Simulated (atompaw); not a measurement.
# silver: PAW (atompaw) pseudisation with PBE, scalar-relativistic reference atom.

atompaw 4.2.0.5 was run on this input:

```
Ag 47
GGA-PBE scalarrelativistic loggrid 1500 logderivrange -9 5 351
5 5 4 0 0 0
5 0 1
5 1 0
0 0 0
c
c
c
v
v
c
c
v
v
c
v
2
2.10 2.00 1.40 1.75
n
n
y
1.05
n
custom rrkj gramschmidtortho sinc
bessel
1.25
1.80
1.70
1.40
2.10
2.10
PWSCFOUT
UPFDX 0.0125d0 UPFXMIN -7.d0 UPFZMESH 47.d0
END
```

Command:

```bash
atompaw < Ag.input > Ag.log
```

The program printed (summary file):

```
Completed calculations for Ag (AE)

 Exchange-correlation type: GGA, Perdew-Burke-Ernzerhof

 Radial integration grid is logarithmic
 r0 =   1.8425370E-04 h =   8.6599239E-03   n =      1500 rmax =   8.0000000E+01

 Scalar relativistic calculation

 AEatom converged in  31 iterations
   nz     =  47.00
   delta  =       1.923919166737E-15

 All Electron Orbital energies:
  n  l      occupancy      energy
  1  0      2.0000000E+00 -1.8617536E+03
  2  0      2.0000000E+00 -2.7411531E+02
  3  0      2.0000000E+00 -5.0252301E+01
  4  0      2.0000000E+00 -6.9861777E+00
  5  0      1.0000000E+00 -3.2376010E-01
  2  1      6.0000000E+00 -2.4586873E+02
  3  1      6.0000000E+00 -4.0974988E+01
  4  1      6.0000000E+00 -4.3046156E+00
  5  1      0.0000000E+00 -5.4127496E-02
  3  2      1.0000000E+01 -2.6347600E+01
  4  2      1.0000000E+01 -5.4708985E-01

 Total energy
   Total                    :   -10632.06975546532522

 ---
 Completed calculations for Ag (SC)

 Exchange-correlation type: GGA, Perdew-Burke-Ernzerhof

 Radial integration grid is logarithmic
 r0 =   1.8425370E-04 h =   8.6599239E-03   n =      1500 rmax =   8.0000000E+01

 Scalar relativistic calculation

 SCatom converged in   6 iterations
   nz     =  47.00
   delta  =       6.002157764768E-17

 Valence Electron Orbital energies:
  n  l      occupancy      energy
   4  0      2.0000000E+00 -6.9861777E+00
   5  0      1.0000000E+00 -3.2376010E-01
   4  1      6.0000000E+00 -4.3046156E+00
   5  1      0.0000000E+00 -5.4127497E-02
   4  2      1.0000000E+01 -5.4708986E-01

 Total energy
   Total                    :   -10632.06975551047435
   Valence                  :     -557.19578326664714

 PAW parameters:
       lmax =            2
         rc =    2.1059642186491430
        irc =         1080
   rc_shape =    2.0167149645268041
    rc_vloc =    1.4017382181869147
    rc_core =    1.7557525566507175
   Vloc: truncated form - Vps(r)=A.sin(qr)/r for r<rc
   Projector type: RRKJ pseudization + Gram-Schmidt ortho.
   Sinc^2 compensation charge shape zeroed at   2.0167E+00

 Number of basis functions     6
 No.   n  nodes  l      Energy         Cp coeff         Occ
  1    4    3    0   -0.6986178E+01  0.1000000E+01  0.2000000E+01
  2    5    4    0   -0.3237601E+00 -0.6481518E+00  0.1000000E+01
  3    4    2    1   -0.4304616E+01  0.1000000E+01  0.6000000E+01
  4    5    3    1   -0.5412750E-01  0.5957898E+00  0.0000000E+00
  5    4    1    2   -0.5470899E+00  0.1000000E+01  0.1000000E+02
  6  999    2    2    0.1050000E+01  0.7370277E+00  0.0000000E+00

 Eigenvalues of overlap operator (in the basis of projectors):
    1        2.84305204E-02
    2        1.10070768E-01
    3        4.04781365E-01
    4        6.68174001E+00
    5        9.48530754E+00
    6        4.47234721E+01

 Orbital leakage outside PAW augmentation regions
   orb  is_core?  %out_of_sphere
   1 0    T          -0.00
   2 0    T           0.00
   3 0    T           0.00
   4 0    F           0.26
   5 0    F          80.95
   2 1    T           0.00
   3 1    T           0.00
   4 1    F           0.97
   5 1    F          96.27
   3 2    T           0.00
   4 2    F          13.93

 Summary of PAW energies
   Total valence energy     :   -557.20089337125705
   Smooth energy            :     29.79996828196705
   One center               :   -587.00086165322409
   Smooth kinetic           :     61.92031544832199
   Vloc energy              :    -17.54555043604259
   Smooth exch-corr         :    -20.21021578733605
   One-center xc            :   -277.95582872629319
```

The run took about 3.3 s on one core of a shared server CPU.
